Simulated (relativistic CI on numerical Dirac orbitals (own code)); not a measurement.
**Lv7+: what numerical and physical settings do to a radial Dirac CI calculation**

Reference input:

```
atom Lv  Z=116  charge=7  electrons=109
nucleus A=293  rms_radius_fm=6.1226
hamiltonian dirac-coulomb  breit=on  qed=on  c_scale=1
orbitals kli  potential=per-configuration
slater_scale 1
correlation none
mixing on
grid step=0.0125 r_max=40.5
scf mixing=0.4 start=green max_iterations=150 tolerance=2e-08 node_fill=0.05
configurations
  [Rn] 5f14 6d7 7s2
  [Rn] 5f14 6d9
  [Rn] 5f14 6d8 7s
  [Rn] 5f14 6d7 7s 7p
  [Rn] 5f14 6d7 7p2
end
```

Computed lowest total energy -52038.25552 Ha, first excitation 44741.3 cm⁻¹, 61 SCF steps. Runs with settings changed; * marks those that are bad on purpose:

| Changed | Outcome | Lowest level | ΔE (Ha) | First excitation (cm⁻¹) | SCF steps | Message |
| --- | --- | --- | --- | --- | --- | --- |
| iteration limit 30 | converged | 6d⁹ ²D5/2 | 0 | 44741.3 | 61 |  |
| iteration limit 30, SCF mixing 0.05, SCF tolerance 0.0001 | converged | 6d⁹ ²D5/2 | 2e-06 | 44740.7 | 55 |  |
| node fill of the KLI weights 0 | converged | 6d⁹ ²D5/2 | 0.0364 | 44494.0 | 61 |  |
| configuration list: extra electron * | refused |  |  |  | 0 | configuration [Rn] 5f14 6d7 7p2 8s has 110 electrons, the ion has 109 |
| SCF tolerance 0.3 * | converged | 6d⁹ ²D5/2 | 0.64 | 41813.8 | 20 |  |
